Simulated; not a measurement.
Reactions of `C[O][GeH2][Cl]`.

Gas-phase electronic energies from the program, PBE0-D4/def2-TZVP geometries. CCSD(T)/CBS adds triple-zeta CCSD(T) − MP2 to the extrapolated MP2 energy (def2 sets, frozen cores). This one scheme is used for every species, atoms too. Functionals use def2-TZVPP. No spin–orbit coupling; open shells (•) take unrestricted orbitals. Spin–orbit coupling would lower the free atoms: a little for C, Cl, O; clearly for Ge. def2 core potentials past Kr. For Br, Ge, I outer-core shells are correlated without core-valence functions, so the limit isn't a true one: a few kJ/mol of doubt a bond, and 10 to 20 or more in all where bonds break to atoms. Scalar relativity is left out up to krypton. Each species was taken in one conformer, which may not be the lowest.

```json
{"reaction": "`C[O][GeH2][Cl]` + `OC(F)(F)F` → `FC(F)(F)[O][GeH2][Cl]` + CH₃OH", "MP2/CBS(def2) (eV)": "-0.07", "r2SCAN-D4 (eV)": "-0.08", "B2PLYP (eV)": "-0.07", "ωB97X-V (eV)": "-0.10"}
{"reaction": "`C[O][GeH2][Cl]` + `[CH3][GeH2][Cl]` → `[Cl][GeH2][GeH2][Cl]` + `COC`", "MP2/CBS(def2) (eV)": "0.92", "r2SCAN-D4 (eV)": "0.77", "B2PLYP (eV)": "0.81", "ωB97X-V (eV)": "0.79"}
{"reaction": "`C[O][GeH2][Cl]` → C• + Cl• + Ge• + 5 H• + O•", "MP2/CBS(def2) (eV)": "31.38", "r2SCAN-D4 (eV)": "30.95", "B2PLYP (eV)": "30.45", "ωB97X-V (eV)": "31.02"}
{"reaction": "`C[O][GeH2][Cl]` + `N[SiH](F)Cl` → `F[SiH](Cl)[NH][GeH2][Cl]` + CH₃OH", "MP2/CBS(def2) (eV)": "0.03", "r2SCAN-D4 (eV)": "0.10", "B2PLYP (eV)": "0.11", "ωB97X-V (eV)": "0.08"}
{"reaction": "`C[O][GeH2][Cl]` + HI → `C[O][GeH2][I]` + HCl", "MP2/CBS(def2) (eV)": "-0.16", "r2SCAN-D4 (eV)": "-0.07", "B2PLYP (eV)": "-0.06", "ωB97X-V (eV)": "-0.04"}
{"reaction": "`C[O][GeH2][Cl]` → `[CH3]`• + `[O][GeH2][Cl]`•", "MP2/CBS(def2) (eV)": "4.63", "r2SCAN-D4 (eV)": "3.82", "B2PLYP (eV)": "4.03", "ωB97X-V (eV)": "4.16"}
{"reaction": "`C[O][GeH2][Cl]` → `[Cl][GeH3]` + `C=O`", "MP2/CBS(def2) (eV)": "1.50", "r2SCAN-D4 (eV)": "1.44", "B2PLYP (eV)": "1.28", "ωB97X-V (eV)": "1.42"}
{"reaction": "`C[O][GeH2][Cl]` + HBr → `[Cl][GeH2][Br]` + CH₃OH", "MP2/CBS(def2) (eV)": "-0.56", "r2SCAN-D4 (eV)": "-0.55", "B2PLYP (eV)": "-0.53", "ωB97X-V (eV)": "-0.53"}
{"reaction": "`C[O][GeH2][Cl]` + `S[SiH2]Cl` → `Cl[SiH2][S][GeH2][Cl]` + CH₃OH", "MP2/CBS(def2) (eV)": "-0.37", "r2SCAN-D4 (eV)": "-0.30", "B2PLYP (eV)": "-0.22", "ωB97X-V (eV)": "-0.26"}
{"reaction": "`C[O][GeH2][Cl]` + H₂S → `C[O][GeH2][SH]` + HCl", "MP2/CBS(def2) (eV)": "0.16", "r2SCAN-D4 (eV)": "0.17", "B2PLYP (eV)": "0.21", "ωB97X-V (eV)": "0.21"}
```

Give the CCSD(T)/CBS values in the same order. (Best estimate.)

The calculation gave: -0.08, 0.84, 30.98, 0.03, -0.11, 4.24, 1.39, -0.53, -0.31, 0.17 eV.

Largest T1 diagnostic: 0.015, for `C=O`.

Wall times of runs on species here (2 to 10 atoms): PBE0-D4/def2-TZVPP single point (22 runs), 0.2 to 15 s each on 2 to 4 threads, plus one NVIDIA H100 GPU for 3 of the runs; r2SCAN-D4/def2-TZVPP single point (22 runs), 0.45 to 14 s each on 2 to 4 threads, plus one NVIDIA H100 GPU for 3 of the runs; wB97X-V/def2-TZVPP single point (22 runs), 0.45 to 26 s each on 2 to 4 threads, plus one NVIDIA H100 GPU for 3 of the runs; CCSD(T)/def2-TZVPP single point (22 runs), 0.25 s to 11 min each on 2 to 4 threads, plus one NVIDIA H100 GPU for 4 of the runs; PBE0-D4/def2-TZVP relaxation (22 runs), 0.6 to 86 s each on 2 to 4 threads, plus one NVIDIA H100 GPU for 4 of the runs; PBE0-D4/def2-TZVP vibrational analysis (18 runs), 1.5 s to 6.6 min each on 2 to 4 threads. They ran on various AMD EPYC and Arm Neoverse processors (where recorded). Some hosts and some GPUs were shared, and the program was a development build.
